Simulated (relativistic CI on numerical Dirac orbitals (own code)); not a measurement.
Method of calculation: Dirac-Coulomb-Breit CI, orbitals from a KLI potential per configuration, QED by a radiative potential, unscaled Slater integrals (own radial code, finite nucleus).

The strongest absorption lines from the ground level of an ion, among the configurations computed and to levels below about 276 eV (vacuum wavelength in Å, gf): 45.514 (2.9), 60.593 (2.4), 61.049 (2.3), 64.520 (30), 64.655 (15), 64.992 (22), 66.697 (2.5), 66.700 (2.9).

(1) Which ion is it?
A. Es²²⁺
B. Md²⁴⁺
C. Es²⁰⁺
D. Es²⁴⁺

## Answers

(1) A. Es²²⁺ has 77 electrons and the ground level 5s2 5p6 5d9 2D_5/2; the strongest line goes to 5s2 5p6 5d8 5f 2F°_7/2. The pattern of lines fixes the number of electrons, and along that sequence the line energies rise steadily with the charge (about as its square where n changes within one kind of shell, about linearly where n is kept but much faster in heavy ions where fine structure, which grows about as Z⁴, sets the gap, and irregularly where shells cross), which fixes Z. Configurations outside the model, such as inner-shell arrays, can give stronger lines. At this charge energies of transitions that change n are usually good to better than 1 %, and those within a shell (Δn = 0) to a few per cent.

LS names give the leading component of a level, which can be under half, so a name can repeat, a term be missing and a line seem to break the LS rules.

Time and hardware: the calculation behind this took 4.7 s of wall time on one thread of Intel Xeon Platinum 8259CL (Skylake/Cascade Lake). The host was shared with other jobs, which can slow a run.
